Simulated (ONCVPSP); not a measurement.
## Transferability test, ONCV potential for Np

Np, optimised norm-conserving Vanderbilt (ONCV), made with ONCVPSP 4.0.1 (LDA (Perdew-Zunger), scalar-relativistic). Core [Xe] 4f14 5d10, reference 5f4 6s2 6p6 6d1 (charge +2). Waves: 6s: rc 2.30 bohr, ncon 4, nbas 8, qcut 4.3 1/bohr, 3 projectors, debl 2.4 Ha; 6p: rc 1.90 bohr, ncon 4, nbas 8, qcut 4.6 1/bohr, 2 projectors, debl 0.8 Ha; 6d: rc 3.30 bohr, ncon 4, nbas 9, qcut 4.7 1/bohr, 2 projectors, debl 2.6 Ha; 5f: rc 1.20 bohr, ncon 4, nbas 7, qcut 8.4 1/bohr, 2 projectors, debl 2.1 Ha. Local part: polynomial inside 0.90 bohr (lpopt 5, dvloc0 0 Ha). Core correction: none.

In the s channel the program set the typed energies aside and used -2.337, 0.050, 2.450 Ha. In the p channel the program set the typed energies aside and used -1.377, 0.250 Ha.

Energies are relative to the spin-unpolarised reference configuration 5f4 6s2 6p6 6d1; without spin polarisation the order of configurations can differ from experiment.

**Question.** Give the all-electron excitation energy and the error of the potential for: 5f4 6s2 6p6 6d1 7s2; 5f4 6s2 6p6 6d1 7s1; 5f4 6s2 6p6 6d0; 5f3 6s2 6p6 6d2 7s2.

**Answer.**

```
valence configuration  charge  ΔE all-electron (eV)  error AE − PS (meV)
  5f4 6s2 6p6 6d1 7s2       0               -19.605                 +8.7
  5f4 6s2 6p6 6d1 7s1      +1               -12.557                 +5.7
      5f4 6s2 6p6 6d0      +3                18.575                  -14
  5f3 6s2 6p6 6d2 7s2       0               -16.371                  +91
```

Note: ghosts flagged at negative energy: s at -351.0 eV, p at -240.5 eV, d at -52.2 eV; GHOST(+) flagged for s at 192.7 eV. A true bound ghost makes a file unfit for plane-wave use.

Timing: the ONCVPSP run behind this took 7.7 s on one thread (processor not recorded).
